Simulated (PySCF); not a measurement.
Vertical ionisation of several complexes

Computed with PySCF 2.14.0, PBE0, def2-SVP on the ligands and scalar-relativistic core potentials on the metal (def2; Stuttgart 1997 for actinides; CRENBL for Ra), no spin-orbit coupling, vacuum. One electron is taken off at the relaxed geometry; the lower of the one or two spin states computed is given. Charges are Mulliken's.

```csv
compound,state,point group,M–first ligand (Å),ionisation energy (eV),−ε(HOMO) (eV),state after,change of charge on M (e),spin on M after (e)
[BiCl4]−,singlet,Td,2.609,4.82,3.00,doublet,0.06,-0.08
[YH4]−,singlet,Td,2.063,4.08,2.23,doublet,0.45,0.04
[YbOF]−,singlet,Cs,1.903,0.66,-0.41,doublet,0.83,0.57
[Tl(OH)4]−,singlet,S4,2.152,4.33,2.35,doublet,0.17,-0.12
[Bi(SH)4]−,singlet,C1,2.705,3.48,1.84,doublet,0.01,-0.10
```

Task: What follows for compound [Hg(NC)3]−, state singlet, point group D3h, M–first ligand (Å) 2.119?

Result: ionisation energy (eV): 6.03, −ε(HOMO) (eV): 4.29, state after: doublet, change of charge on M (e): 0.16, spin on M after (e): 0.01.

One start shape was tried for each compound. Distances are means of the shortest metal–ligand contacts. Small gap, closed shell not tested for a spin-broken solution: [YbOF]−. Open shells may have lower solutions than those found. Not shown here to be minima: [Bi(SH)4]−. Ligands: NC cyanide bound by N. Where the spin on M lies well between 0 and 1 the hole is shared, which such functionals overdo.

Run times: 18 timed runs behind this (inputs of 3 to 9 atoms) needed 0.7 s to 6.2 min of wall time each (median 11 s), on 2 threads of various Arm Neoverse and Intel Xeon processors. The hosts were shared with other jobs, which can slow a run.
